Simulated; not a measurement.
`C=N[BH][AlH][NH2]` + `BS` → `B[S][AlH][NH2]` + `BN=C`  (cleavage of the Al–B bond)

Gas-phase electronic energies from the program, PBE0-D4/def2-TZVP geometries. CCSD(T)/CBS adds triple-zeta CCSD(T) − MP2 to the extrapolated MP2 energy (def2 sets, frozen cores). This one scheme is used for every species. Functionals use def2-TZVPP. B3LYP here is the variant with VWN-RPA as its local correlation; programs differ in this. HSE06 is defined as in plane-wave codes. Each species was taken in one conformer, which may not be the lowest.

```tsv
level	ΔE (kJ/mol)	difference from CCSD(T)/CBS
LDA (SPW92)	-95.8	20.8
PBE-D4	-97.8	18.8
revPBE-D4	-98.5	18.1
BLYP-D4	-103.3	13.3
r2SCAN-D4	-109.4	7.2
B97M-V	-112.1	4.5
PBE0-D4	-107.7	8.9
B3LYP-D4	-110.9	5.7
r2SCANh-D4	-112.2	4.4
r2SCAN0-D4	-116.1	0.5
HSE06-D4	-107.4	9.2
BHLYP-D4	-122.4	-5.8
CAM-B3LYP-D4	-114.6	2.0
ωB97X-V	-115.7	0.9
ωB97M-V	-117.6	-1.0
B2PLYP	-114.7	1.9
PBE-QIDH	-117.6	-1.0
PBE	-96.8	19.8
revPBE	-96.1	20.5
PBE0	-106.9	9.7
B3LYP	-109.0	7.6
r2SCANh	-112.3	4.3
r2SCAN0	-116.0	0.6
HSE06	-106.7	9.9
BHLYP	-120.3	-3.7
CAM-B3LYP	-113.8	2.8
RPA@PBE/def2-TZVPP	-107.3	9.3
HF/def2-SVP	-130.7	-14.1
MP2/def2-SVP	-117.8	-1.2
CCSD/def2-SVP	-111.0	5.6
CCSD(T)/def2-SVP	-107.9	8.7
HF/def2-TZVPP	-133.0	-16.4
MP2/def2-TZVPP	-123.4	-6.8
CCSD/def2-TZVPP	-116.4	0.2
CCSD(T)/def2-TZVPP	-113.8	2.8
HF/def2-QZVPP	-133.0	-16.4
MP2/def2-QZVPP	-125.0	-8.4
SCS-MP2/def2-QZVPP	-124.0	-7.4
MP2/CBS(def2)	-126.1	-9.5
CCSD/CBS(def2)	-119.1	-2.5
CCSD(T)/CBS	-116.6	0
```

**Question.** What do rigid-rotor, harmonic-oscillator terms from PBE0-D4/def2-TZVP frequencies (298.15 K, 1 bar) make of the CCSD(T)/CBS value? (Best estimate.)

**Answer.** Computed: ΔZPE = +1.7 kJ/mol, ΔH = -114.8 kJ/mol, ΔS = -12 J/(mol·K), ΔG = -111.2 kJ/mol. Modes under 50 cm⁻¹ make the entropy rough.

Largest T1 diagnostic among the species: 0.017.

From r2SCAN to r2SCAN0 (25 % exact exchange), in def2-TZVPP and without D4, ΔE moves by −6.6 kJ/mol. At CCSD(T), def2-SVP lies +8.7 kJ/mol from the extrapolated value and def2-TZVPP +2.8 kJ/mol.

CCSD(T)/CBS has its own doubt, a few kJ/mol and more with outer-core shells, so smaller differences from it don't rank the levels.

Wall times of runs on species here (5 to 11 atoms): revPBE-D4/def2-TZVPP single point (4 runs), 0.55 to 2.3 s each on 2 to 4 threads; PBE0-D4/def2-TZVPP single point (4 runs), 0.55 to 3.1 s each on 2 to 4 threads; B3LYP-D4/def2-TZVPP single point (4 runs), 0.75 to 4.8 s each on 2 to 4 threads; wB97X-V/def2-TZVPP single point (4 runs), 1.6 to 9 s each on 2 to 4 threads; CCSD(T)/def2-QZVPP single point, 12 s on 2 threads; PBE0-D4/def2-TZVP vibrational analysis (4 runs), 8 s to 2 min each on 2 to 4 threads. They ran on various AMD EPYC and Arm Neoverse processors (where recorded). Some hosts were shared, so the times are rough. The program was a development build.
